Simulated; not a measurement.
Rn IX, 78 electrons, occupied as [Xe] 4f14 5d10.

Method: scalar-relativistic Kohn-Sham, LDA (Slater exchange, VWN5 correlation), spin-polarised, spherical densities, finite nucleus; Fermi nuclear charge, rms radius 5.6915 fm; computed with a radial shooting solver on a logarithmic mesh with Libxc functionals.

Energy parts (eV):
| part | energy |
|---|---|
| total | -640013.97 |
| kinetic | 733181.12 |
| electron-nucleus | -1597321.11 |
| Hartree | 235117.58 |
| exchange-correlation | -10991.57 |

Orbitals (lengths in bohr, moments of r in powers of bohr; <r^-3> diverges for s and p1/2):
orbital,occ.,eigenvalue (eV),<r^-3>
1s,2,-98582.99,-
2s,2,-18040.98,-
2p,6,-15327.57,35820
3s,2,-4503.391,-
3p,6,-3735.756,8460
3d,10,-2997.091,994.9
4s,2,-1152.059,-
4p,6,-900.4745,2143
4d,10,-623.4035,225.8
4f,14,-321.2047,48.12
5s,2,-304.3729,-
5p,6,-230.0455,457.1
5d,10,-146.8826,37.15

The highest occupied level is 5d at -146.88 eV. For comparison, the ionisation energy in NIST's Atomic Spectra Database is 154 eV (theoretical). In exact Kohn-Sham theory the highest level is minus the ionisation energy, but local and semilocal functionals leave it too shallow, through self-interaction and a potential that decays too fast; potentials with the right tail come closer.

Beside tabulated values, note that scalar-relativistic runs lack spin-orbit coupling.

The run behind this took 0.26 s on one thread (processor not recorded).
